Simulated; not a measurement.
The numbers below are computed, except where a source is named.
Question: All-electron atom: At+ in [Xe] 4f13 5d10 6s1 6p6 (not the ground configuration). Code: a radial shooting solver on a logarithmic mesh with Libxc functionals. Model: scalar-relativistic Kohn-Sham, SCAN, spin-unpolarised, spherical densities, finite nucleus; meta-GGA in the generalised Kohn-Sham scheme; Fermi nuclear charge, rms radius 5.5391 fm. Some entries of the table are withheld. Estimate them.

orbital,occ.,eigenvalue (hartree),<r> (bohr)
1s,2,-3528.015,(1)
2s,2,-641.8833,0.06428
2p,6,(2),0.05882
3s,2,-158.2245,0.1658
3p,6,-130.9190,0.1684
3d,10,-104.2365,0.1529
4s,2,-38.45938,0.3622
4p,6,-29.44567,0.3866
4d,10,-19.37153,0.4039
4f,13,-8.42155,0.4120
5s,2,-7.78684,0.7806
5p,6,-5.13814,0.8795
5d,10,-2.13667,1.080
6s,1,-1.17447,(3)
6p,6,-0.62105,(4)

Answer: 
(1) 1s <r> (bohr): 0.01529
(2) 2p eigenvalue (hartree): -546.1269
(3) 6s <r> (bohr): 1.856
(4) 6p <r> (bohr): 2.325

Cost: the calculation behind this took 0.14 s on one thread of Arm Neoverse V2. The host was shared with other jobs.
